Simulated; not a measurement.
Bk V, configuration [Xe] 4f14 5d10 5f7.5 6s1.5 6p6 (fractional occupations, a model configuration). Method: scalar-relativistic Kohn-Sham, PBE, spin-polarised, spherical densities, point nucleus; open shells are filled with parallel spins first (spin-orbit coupling, left out, can overturn this in heavy ions); computed with a radial shooting solver on a logarithmic mesh with Libxc functionals.

Local quantities along the radius. ELF = 1/(1 + alpha^2) is the electron localisation function; alpha = (tau - tau_W)/tau_unif compares the Pauli kinetic energy density with that of the uniform gas (summed over spins); 4 pi r^2 rho is in e/bohr; s = |grad rho|/(2 (3 pi^2)^(1/3) rho^(4/3)) is the reduced gradient; -r V(r) is the screened charge that the Kohn-Sham potential of spin up presents (atomic units). tau is taken from the large components.

r (bohr)	ELF	alpha	4 pi r^2 rho	s	-r V(r)
0.0005988	1.000	0.01560	15.66	1.263	96.65
0.0006915	1.000	0.01656	18.83	1.162	96.58
0.000805	1.000	0.01774	22.81	1.069	96.49
0.0009297	1.000	0.01906	27.26	0.9920	96.40
0.001074	1.000	0.02062	32.45	0.9254	96.29
0.00124	0.999	0.02250	38.46	0.8681	96.17
0.001444	0.999	0.02492	45.75	0.8168	96.02
0.001667	0.999	0.02776	53.60	0.7762	95.85
0.001925	0.999	0.03130	62.36	0.7428	95.67
0.002224	0.999	0.03577	71.98	0.7161	95.45
0.002568	0.998	0.04153	82.31	0.6958	95.20
0.00299	0.998	0.04955	93.75	0.6812	94.90
0.003453	0.996	0.05977	104.7	0.6735	94.58
0.003987	0.995	0.07372	115.4	0.6717	94.21
0.004605	0.991	0.09318	125.1	0.6758	93.79
0.005361	0.985	0.1229	133.7	0.6863	93.28
0.006191	0.974	0.1644	139.5	0.7014	92.74
0.00715	0.951	0.2264	142.5	0.7203	92.13
0.008258	0.907	0.3202	142.4	0.7401	91.44
0.009537	0.824	0.4614	139.4	0.7550	90.66
0.0111	0.684	0.6795	134.1	0.7545	89.73
0.01282	0.525	0.9506	128.5	0.7234	88.75
0.01481	0.398	1.231	124.7	0.6493	87.64
0.0171	0.338	1.400	125.0	0.5351	86.41
0.01991	0.356	1.345	131.6	0.4048	84.97
0.02299	0.444	1.118	144.4	0.3159	83.47
0.02655	0.572	0.8650	161.6	0.2819	81.81
0.03067	0.683	0.6811	179.0	0.2962	79.99
0.03541	0.741	0.5911	191.2	0.3416	77.98
0.04123	0.734	0.6015	193.1	0.4048	75.65
0.04761	0.653	0.7286	183.8	0.4586	73.25
0.05499	0.506	0.9884	168.4	0.4736	70.65
0.06351	0.376	1.287	155.8	0.4117	67.85
0.07393	0.361	1.330	155.0	0.2838	64.71
0.08538	0.472	1.057	167.3	0.2046	61.58
0.09861	0.623	0.7782	183.1	0.2174	58.28
0.1139	0.700	0.6540	188.0	0.2932	54.82
0.1315	0.664	0.7117	173.4	0.3898	51.22
0.1531	0.487	1.026	144.2	0.4490	47.30
0.1768	0.327	1.433	122.5	0.3684	43.51
0.2042	0.358	1.339	120.2	0.2030	39.74
0.2358	0.549	0.9071	132.2	0.1573	36.01
0.2745	0.697	0.6600	138.8	0.2425	32.15
0.3171	0.703	0.6504	124.3	0.3731	28.63
0.3662	0.576	0.8578	94.24	0.5049	25.33
0.4229	0.368	1.312	65.80	0.5426	22.26
0.4884	0.305	1.510	50.85	0.3959	19.44
0.5686	0.476	1.050	47.24	0.2697	16.80
0.6566	0.632	0.7625	45.34	0.3117	14.49
0.7583	0.630	0.7665	39.30	0.4136	12.38
0.8758	0.532	0.9385	30.61	0.4988	10.54
1.02	0.440	1.129	22.51	0.5264	8.930
1.177	0.443	1.122	17.20	0.5205	7.716
1.36	0.513	0.9750	13.25	0.5636	6.771
1.57	0.567	0.8740	9.612	0.7005	6.049
1.814	0.548	0.9089	6.145	0.9513	5.503
2.111	0.427	1.158	3.189	1.395	5.060
2.438	0.244	1.762	1.401	2.105	4.764
2.816	0.088	3.222	0.4955	3.373	4.616
3.252	0.019	7.182	0.1368	5.852	4.508
3.786	0.002	21.36	0.02569	11.57	4.346
4.373	0.000	77.67	0.003757	24.50	4.199
5.05	0.000	371.3	0.0003814	58.09	4.099

On this mesh the ELF has minima near r = 0.017, 0.074, 0.18, 0.49, 1.0 bohr, which separate the shells, and maxima near 0.035 (0.74), 0.11 (0.70), 0.32 (0.70), 0.66 (0.63), 1.6 (0.57).

The run behind this took 0.48 s (wall time) on one thread of Arm Neoverse N1. The host was shared with other jobs.
